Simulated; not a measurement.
Reactions of `[CH3][Zn-]1[O]C(C(F)(F)F)=CC(C(F)(F)F)=[O+]1`.

Program: an electronic-structure code. Geometries: PBE0-D4/def2-TZVP. ΔE: electronic, gas phase. CCSD(T)/CBS is the MP2 limit (def2-TZVPP, def2-QZVPP) plus CCSD(T) − MP2 in def2-TZVPP, frozen cores. DFT in def2-TZVPP. def2 core potentials past Kr. For I, Sn, Te outer-core shells are correlated without core-valence functions, which leaves a few kJ/mol of doubt a bond. Scalar relativity is left out up to krypton. Each species was taken in one conformer, which may not be the lowest.

```json
{"reaction": "`[CH3][Zn-]1[O]C(C(F)(F)F)=CC(C(F)(F)F)=[O+]1` + `[NH2][Sn][OH]` → `[CH3][Zn][NH2]` + `[OH][Sn-]1[O]C(C(F)(F)F)=CC(C(F)(F)F)=[O+]1`", "CCSD(T)/CBS(def2) (kcal/mol)": "?"}
{"reaction": "`[CH3][Zn-]1[O]C(C(F)(F)F)=CC(C(F)(F)F)=[O+]1` + `OI` → `[OH][Zn-]1[O]C(C(F)(F)F)=CC(C(F)(F)F)=[O+]1` + `CI`", "CCSD(T)/CBS(def2) (kcal/mol)": "-34.6"}
{"reaction": "`[CH3][Zn-]1[O]C(C(F)(F)F)=CC(C(F)(F)F)=[O+]1` + `C[Te]B(O)O` → `[CH3][Zn][Te]C` + `O[B-]1(O)OC(C(F)(F)F)=CC(C(F)(F)F)=[O+]1`", "CCSD(T)/CBS(def2) (kcal/mol)": "-3.8"}
{"reaction": "`[CH3][Zn-]1[O]C(C(F)(F)F)=CC(C(F)(F)F)=[O+]1` + `C[Si](C)(N)F` → `[F][Zn-]1[O]C(C(F)(F)F)=CC(C(F)(F)F)=[O+]1` + `C[Si](C)(C)N`", "CCSD(T)/CBS(def2) (kcal/mol)": "21.2"}
```

(1) Fill in the missing values. (An estimate is asked.)

Largest T1 diagnostic: 0.017, for `[NH2][Sn][OH]`.

Results:

(1) The calculation gave: `[CH3][Zn-]1[O]C(C(F)(F)F)=CC(C(F)(F)F)=[O+]1` + `[NH2][Sn][OH]` → `[CH3][Zn][NH2]` + `[OH][Sn-]1[O]C(C(F)(F)F)=CC(C(F)(F)F)=[O+]1`: +2.2 kcal/mol.

Wall-clock times of runs on species here (3 to 19 atoms): PBE0-D4/def2-TZVPP single point (13 runs), 0.45 to 3.5 s each on 4 to 11 threads, plus one NVIDIA H100 GPU for 5 of the runs; PBE0-D4/def2-TZVP vibrational analysis (9 runs), 5 s to 2.7 min each on 4 to 11 threads, plus one NVIDIA H100 GPU for one of the runs. They ran on various AMD EPYC, Arm Neoverse and Intel Xeon processors (where recorded). Some hosts were shared, and the program was a development build.
